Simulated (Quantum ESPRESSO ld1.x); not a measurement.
Ra6+, configuration [Hg] 6p2. Calculated with ld1.x of Quantum ESPRESSO 7.5: scalar-relativistic Kohn-Sham, LDA (Slater exchange, Perdew-Zunger correlation), spin-polarised, spherical densities, point nucleus; open shells are filled with parallel spins first. Some entries of the table are withheld. Estimate them.

| orbital | occ. | eigenvalue (hartree) | <1/r> (bohr^-1) |
|---|---|---|---|
| 1s up | 1 | -3830.47 | 113.7 |
| 1s down | 1 | -3830.47 | 113.7 |
| 2s up | 1 | -705.997 | 26.75 |
| 2s down | 1 | -705.996 | 26.75 |
| 2p up | 3 | -595.202 | 22.82 |
| 2p down | 3 | -595.199 | 22.82 |
| 3s up | 1 | -176.947 | 9.887 |
| 3s down | 1 | -176.945 | 9.887 |
| 3p up | 3 | -145.840 | 8.770 |
| 3p down | 3 | -145.838 | 8.770 |
| 3d up | 5 | -117.023 | 8.179 |
| 3d down | 5 | -117.021 | 8.179 |
| 4s up | 1 | -45.2150 | 4.297 |
| 4s down | 1 | -45.2118 | 4.297 |
| 4p up | 3 | -35.0386 | 3.814 |
| 4p down | 3 | -35.0352 | 3.815 |
| 4d up | 5 | -24.1903 | 3.443 |
| 4d down | 5 | -24.1866 | 3.443 |
| 4f up | 7 | -12.4569 | 3.088 |
| 4f down | 7 | -12.4531 | 3.088 |
| 5s up | 1 | -11.3212 | 1.900 |
| 5s down | 1 | -11.3131 | 1.900 |
| 5p up | 3 | -8.26358 | 1.641 |
| 5p down | 3 | -8.25421 | 1.642 |
| 5d up | 5 | -4.92221 | 1.335 |
| 5d down | 5 | -4.90600 | 1.340 |
| 6s up | 1 | -3.52816 | 0.8318 |
| 6s down | 1 | -3.47091 | 0.8374 |
| 6p up | 2 | (1) | 0.7044 |
| 6p down | 0 | (2) | 0.7058 |

Answer. 
(1) 6p up eigenvalue (hartree): -2.72720
(2) 6p down eigenvalue (hartree): -2.66210

The calculation behind this took 0.89 s of wall time on one thread (processor not recorded).
